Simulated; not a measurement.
Input file:

```yaml
crystal:
  periodic: [false, false, false]
  atoms:
    - { symbol: Zn, position_ang: [-0.746985, 0.195096, 0.240798] }
    - { symbol: H, position_ang: [1.09074, -0.671035, -1.73509] }
    - { symbol: O, position_ang: [-2.303403, 0.210457, -0.605047] }
    - { symbol: H, position_ang: [1.150056, -0.495638, -1.053561] }
    - { symbol: "N", position_ang: [0.902412, 0.177948, 1.162888] }
    - { symbol: H, position_ang: [-3.041944, 0.525179, -0.074551] }
    - { symbol: H, position_ang: [1.619214, 0.797725, 0.790473] }
    - { symbol: H, position_ang: [1.329811, -0.739831, 1.274092] }
basis:
  gaussian: { orbitals: def2-SVP }
hamiltonian:
  xc: pbe0
  dispersion: d4
relax:
  f_tol: 0.03
  max_steps: 50
```

Run as:

```bash
$ dft run input.yaml --threads 2 --pin off --max-ram 3072MiB --backend cpu --events-out ev --progress --plain --runs-dir out
```

Hardware: 2 threads of Arm Neoverse V1 (shared host).

**Question.** Roughly how long does this run take, and how much memory?

**Answer.** 22 s, with a peak of 0.17 GiB, for 11 ionic steps.
